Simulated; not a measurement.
Species: 2-methylselanylselenophene, C5H6Se2 (charge 0, singlet). SMILES: [se]1cccc1[Se]C
Geometry: optimised at B3LYP-D3(BJ)/def2-TZVP.

Quantity: vertical ionisation energy (to the doublet state of charge +1; each state is the SCF solution reached for its spin; the UHF <S^2> is 0.88 for the doublet (pure: 0.75); for the singlet the Hartree-Fock reference is unstable and T1 is 0.014), in eV. Conventions: valence correlation only, UHF/UKS for unpaired electrons, spin-orbit terms neglected. The frozen core is the preceding noble-gas configuration, with the filled d and f shells of earlier blocks. No relativistic terms. 

```tsv
level	program	vertical ionisation energy (eV)
HF/aug-cc-pVDZ	unnamed code	…
HF/aug-cc-pVQZ	unnamed code	7.36
RI-HF/aug-cc-pVTZ	unnamed code	7.36
SVWN5/def2-TZVPD	unnamed code	8.15
PBE/def2-TZVPD	unnamed code	…
r2SCAN/def2-TZVPD	unnamed code	8.06
B3LYP/def2-TZVPD	unnamed code	8.15
PBE0/def2-TZVPD	unnamed code	…
CAM-B3LYP/def2-TZVPD	unnamed code	…
wB97M-V/def2-TZVPD	unnamed code	8.36
wB97X-V/def2-TZVPD	unnamed code	8.40
RI-MP2/aug-cc-pVQZ	unnamed code	9.03
CCSD/aug-cc-pVDZ	unnamed code	8.25
CCSD(T)/aug-cc-pVDZ	unnamed code	8.27
```

Question: Some entries are withheld; supply them.

Answer: 
- HF/aug-cc-pVDZ, vertical ionisation energy (eV): 7.46
- PBE/def2-TZVPD, vertical ionisation energy (eV): 7.94
- PBE0/def2-TZVPD, vertical ionisation energy (eV): 8.18
- CAM-B3LYP/def2-TZVPD, vertical ionisation energy (eV): 8.35
